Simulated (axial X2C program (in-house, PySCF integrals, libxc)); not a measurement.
**Low determinants of Es**

Computed with an in-house all-electron X2C program for linear molecules (integrals from PySCF), basis dyall-cv3z (cores contracted in-house), spin-free (one-electron X2C) and two-component (2c, atomic mean-field Coulomb and Gaunt terms). Energies in eV from the lowest row of each column (rows without correlated energies are left out; n/a marks j-coupled starts, which PBE0 does not hold); electrons by l are Mulliken totals of the Hartree–Fock solution, and PBE0 can relax to another configuration under the same block occupation. Coupled cluster uses truncated natural virtuals with an MP2 remainder. Frozen shells in the correlated columns: 5 s, 4 p, 3 d, 1 f.

Spin-free determinants:

| electrons by l | M_S, M_L | HF | MP2 | CCSD(T) | PBE0 |
| --- | --- | --- | --- | --- | --- |
| s14 p30 d30 f25 | 3/2, 5 | 0.00 | 0.00 | 0.00 | 0.02 |
| s14 p30 d30 f25 | 3/2, 6 | 0.05 | 0.02 | 0.05 | 0.24 |
| s14 p30 d30 f25 | 3/2, 3 | 0.37 | 0.28 | 0.25 | 0.00 |
| s14 p30 d30 f25 | 3/2, 0 | 0.92 | 0.68 | 0.54 | 0.23 |
| s14 p30 d30 f25 | 3/2, 1 | 1.05 | 0.77 | 0.70 | 0.28 |

Two-component determinants:

| electrons by l | 2M_J | HF | MP2 | CCSD(T) | PBE0 |
| --- | --- | --- | --- | --- | --- |
| s14 p30 d30 f25 | 15 | 0.00 | 0.00 | 0.00 | 0.09 |
| s14 p30 d30 f25 | 13 | 0.05 | 0.06 | 0.03 | 0.00 |
| s14 p30 d30 f25 | 9 | 0.53 | 0.44 | 0.34 | 0.22 |

Tabulated ground level (NIST Atomic Spectra Database): J = 15/2; in such heavy atoms levels mix terms and configurations.

Spin-free rows of one term, and 2c rows of one J level, should be degenerate; broken spherical symmetry, the missing current term of PBE0 and determinants that mix terms or J levels spread them. The search is wide but not exhaustive and can miss a configuration; gaps between s and d configurations can be off by some tenths of an eV with this basis and core.

The run took 8.5 min on 1 thread of Arm Neoverse V1 (shared host).
